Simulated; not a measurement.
Computed with PBE0-D3(BJ)/def2-SVP // PBE-D3(BJ)/def2-SVP.

Input:
```yaml
crystal:
  periodic: [false, false, false]
  atoms:
    - { symbol: C, position_ang: [0.000009, 0.000004, 2.505978] }
    - { symbol: C, position_ang: [-0.888301, -0.888294, 1.623544] }
    - { symbol: C, position_ang: [-0.017636, -1.790362, 0.717317] }
    - { symbol: C, position_ang: [-0.901517, -2.677099, -0.173913] }
    - { symbol: C, position_ang: [-1.791374, -1.791353, -1.064776] }
    - { symbol: C, position_ang: [-2.677108, -0.901489, -0.17391] }
    - { symbol: C, position_ang: [-1.790361, -0.017618, 0.71732] }
    - { symbol: C, position_ang: [-0.885211, 0.885219, -0.150042] }
    - { symbol: C, position_ang: [0.017641, 1.790365, 0.71731] }
    - { symbol: C, position_ang: [0.901516, 2.677098, -0.173929] }
    - { symbol: C, position_ang: [1.791367, 1.791349, -1.064795] }
    - { symbol: C, position_ang: [2.677107, 0.901488, -0.173932] }
    - { symbol: C, position_ang: [1.790366, 0.01762, 0.717307] }
    - { symbol: C, position_ang: [0.888312, 0.8883, 1.623535] }
    - { symbol: C, position_ang: [0.88521, -0.88522, -0.150045] }
    - { symbol: C, position_ang: [-0.000004, -0.000002, -1.076742] }
    - { symbol: C, position_ang: [-0.89886, -0.898848, -1.943964] }
    - { symbol: C, position_ang: [0.898847, 0.898841, -1.943974] }
    - { symbol: H, position_ang: [-0.631693, 0.631717, 3.167556] }
    - { symbol: H, position_ang: [0.631716, -0.631706, 3.167554] }
    - { symbol: H, position_ang: [-1.531678, -1.531666, 2.263819] }
    - { symbol: H, position_ang: [0.629325, -2.429197, 1.359107] }
    - { symbol: H, position_ang: [-0.264706, -3.335348, -0.803914] }
    - { symbol: H, position_ang: [-1.531272, -3.342422, 0.455741] }
    - { symbol: H, position_ang: [-2.431123, -2.431094, -1.709596] }
    - { symbol: H, position_ang: [-3.335352, -0.26467, -0.803909] }
    - { symbol: H, position_ang: [-3.342437, -1.531237, 0.455744] }
    - { symbol: H, position_ang: [-2.429188, 0.629348, 1.359113] }
    - { symbol: H, position_ang: [-1.527943, 1.527955, -0.795131] }
    - { symbol: H, position_ang: [-0.629315, 2.429202, 1.359103] }
    - { symbol: H, position_ang: [1.531275, 3.342424, 0.455719] }
    - { symbol: H, position_ang: [0.264701, 3.335345, -0.803928] }
    - { symbol: H, position_ang: [2.431112, 2.431088, -1.709622] }
    - { symbol: H, position_ang: [3.342441, 1.531239, 0.455716] }
    - { symbol: H, position_ang: [3.335346, 0.264668, -0.803934] }
    - { symbol: H, position_ang: [2.429197, -0.629343, 1.359098] }
    - { symbol: H, position_ang: [1.531694, 1.531674, 2.263803] }
    - { symbol: H, position_ang: [1.527938, -1.527958, -0.795137] }
    - { symbol: H, position_ang: [-0.261481, -1.524714, -2.607293] }
    - { symbol: H, position_ang: [-1.524721, -0.261461, -2.60729] }
    - { symbol: H, position_ang: [1.524703, 0.261452, -2.607302] }
    - { symbol: H, position_ang: [0.261463, 1.524705, -2.6073] }
basis:
  gaussian: { orbitals: def2-svp }
hamiltonian:
  xc: pbe0
  dispersion: d3bj
output:
  orbitals: { seedname: orb }
  forces: true
scf:
  lower_state_search: light
magnetization:
  spin_polarized: false
```

Output:

```
Functional definition: PBE0
3878 factors; integrals over basis functions are off by at most 1.0e-3 eV
mean field evaluation 1: about -19004.1541 eV, gradient 8.7e1 eV
mean field evaluation 2: about -18981.8388 eV, gradient 1.3e2 eV
mean field evaluation 4: about -19023.5081 eV, gradient 5.6e0 eV
mean field evaluation 8: about -19024.5614 eV, gradient 4.0e-1 eV
mean field evaluation 16: about -19024.5618 eV, gradient 2.0e-4 eV
mean field -19024.56175469 eV, -699.1397491738 hartree, gradient 3.7e-5 eV, S^2 0.000000; 0 other end points of the search recorded, 0 dependent functions left out
reference -19024.56179266 eV, -699.1397505691 hartree; 66, 66 occupied and 306, 306 virtual orbitals, 3878 factors
Total energy: -19026.13106631 eV, -699.1974203122 hartree
Atom 0 at     0.000009     0.000004     2.505978 Å, force    -0.000000    -0.000000    -0.032722 eV/Å
Atom 1 at    -0.888301    -0.888294     1.623544 Å, force    -0.021195    -0.021195    -0.040912 eV/Å
Atom 2 at    -0.017636    -1.790362     0.717317 Å, force     0.024985     0.054863     0.019610 eV/Å
Atom 3 at    -0.901517    -2.677099    -0.173913 Å, force     0.002463     0.021722     0.000017 eV/Å
Atom 4 at    -1.791374    -1.791353    -1.064776 Å, force     0.023040     0.023040     0.020452 eV/Å
Atom 5 at    -2.677108    -0.901489    -0.173910 Å, force     0.021722     0.002463     0.000017 eV/Å
Atom 6 at    -1.790361    -0.017618     0.717320 Å, force     0.054863     0.024984     0.019610 eV/Å
Atom 7 at    -0.885211     0.885219    -0.150042 Å, force     0.008453    -0.008453    -0.055846 eV/Å
Atom 8 at     0.017641     1.790365     0.717310 Å, force    -0.024985    -0.054863     0.019610 eV/Å
Atom 9 at     0.901516     2.677098    -0.173929 Å, force    -0.002463    -0.021722     0.000017 eV/Å
Atom 10 at     1.791367     1.791349    -1.064795 Å, force    -0.023040    -0.023040     0.020452 eV/Å
Atom 11 at     2.677107     0.901488    -0.173932 Å, force    -0.021722    -0.002463     0.000017 eV/Å
Atom 12 at     1.790366     0.017620     0.717307 Å, force    -0.054863    -0.024984     0.019611 eV/Å
Atom 13 at     0.888312     0.888300     1.623535 Å, force     0.021195     0.021194    -0.040913 eV/Å
Atom 14 at     0.885210    -0.885220    -0.150045 Å, force    -0.008453     0.008453    -0.055846 eV/Å
Atom 15 at    -0.000004    -0.000002    -1.076742 Å, force     0.000000     0.000000     0.096875 eV/Å
Atom 16 at    -0.898860    -0.898848    -1.943964 Å, force     0.025891     0.025891    -0.007992 eV/Å
Atom 17 at     0.898847     0.898841    -1.943974 Å, force    -0.025891    -0.025891    -0.007992 eV/Å
Atom 18 at    -0.631693     0.631717     3.167556 Å, force     0.152665    -0.152667    -0.166684 eV/Å
Atom 19 at     0.631716    -0.631706     3.167554 Å, force    -0.152666     0.152667    -0.166684 eV/Å
Atom 20 at    -1.531678    -1.531666     2.263819 Å, force     0.157754     0.157753    -0.151798 eV/Å
Atom 21 at     0.629325    -2.429197     1.359107 Å, force    -0.161404     0.152756    -0.158706 eV/Å
Atom 22 at    -0.264706    -3.335348    -0.803914 Å, force    -0.153372     0.165834     0.151967 eV/Å
Atom 23 at    -1.531272    -3.342422     0.455741 Å, force     0.152881     0.168251    -0.149572 eV/Å
Atom 24 at    -2.431123    -2.431094    -1.709596 Å, force     0.160136     0.160134     0.157025 eV/Å
Atom 25 at    -3.335352    -0.264670    -0.803909 Å, force     0.165832    -0.153374     0.151966 eV/Å
Atom 26 at    -3.342437    -1.531237     0.455744 Å, force     0.168252     0.152879    -0.149572 eV/Å
Atom 27 at    -2.429188     0.629348     1.359113 Å, force     0.152754    -0.161406    -0.158707 eV/Å
Atom 28 at    -1.527943     1.527955    -0.795131 Å, force     0.153151    -0.153152     0.157486 eV/Å
Atom 29 at    -0.629315     2.429202     1.359103 Å, force     0.161403    -0.152756    -0.158707 eV/Å
Atom 30 at     1.531275     3.342424     0.455719 Å, force    -0.152882    -0.168251    -0.149570 eV/Å
Atom 31 at     0.264701     3.335345    -0.803928 Å, force     0.153373    -0.165833     0.151966 eV/Å
Atom 32 at     2.431112     2.431088    -1.709622 Å, force    -0.160135    -0.160133     0.157026 eV/Å
Atom 33 at     3.342441     1.531239     0.455716 Å, force    -0.168253    -0.152880    -0.149570 eV/Å
Atom 34 at     3.335346     0.264668    -0.803934 Å, force    -0.165831     0.153375     0.151967 eV/Å
Atom 35 at     2.429197    -0.629343     1.359098 Å, force    -0.152755     0.161405    -0.158706 eV/Å
Atom 36 at     1.531694     1.531674     2.263803 Å, force    -0.157755    -0.157753    -0.151797 eV/Å
Atom 37 at     1.527938    -1.527958    -0.795137 Å, force    -0.153150     0.153152     0.157486 eV/Å
Atom 38 at    -0.261481    -1.524714    -2.607293 Å, force    -0.155452     0.146100     0.164780 eV/Å
Atom 39 at    -1.524721    -0.261461    -2.607290 Å, force     0.146099    -0.155454     0.164779 eV/Å
Atom 40 at     1.524703     0.261452    -2.607302 Å, force    -0.146098     0.155454     0.164780 eV/Å
Atom 41 at     0.261463     1.524705    -2.607300 Å, force     0.155453    -0.146100     0.164779 eV/Å
Dipole moment:     0.000000     0.000000     0.010245 e Å
```

Cost: very roughly 50 core-minutes for three runs together: this one and those of the cation and anion at the same geometry.
